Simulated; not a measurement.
The numbers below are computed, except where a source is named.
Problem. Coulomb parameter of the 5f shell of the nobelium ion No3+ in the model configuration [Rn] 5f11.5 6d1.5, as a second difference U = [E(n + 0.5) + E(n - 0.5) - 2 E(n)] / (0.5)^2 with all orbitals relaxed. "Bare": the charge of the atom changes with n. "Screened": the 6d shell takes up the change at fixed total charge, which measures U(5f,5f) + U(6d,6d) - 2 U(5f,6d). Level of theory: scalar-relativistic Kohn-Sham, PBEsol, spin-unpolarised, spherical densities, finite nucleus; Fermi nuclear charge, rms radius 5.9 fm (estimated from 0.836 A^(1/3) + 0.57 fm) (a radial shooting solver on a logarithmic mesh with Libxc functionals). Estimate both.

Solution. U(bare) = 16.929 eV, U(screened by 6d) = 3.597 eV, against the Slater integral F0(5f,5f) = 25.512 eV with frozen orbitals.

Run times: 5 timed runs behind this took 0.18 to 0.19 s of wall time each (median 0.19 s), on one thread (processor not recorded).
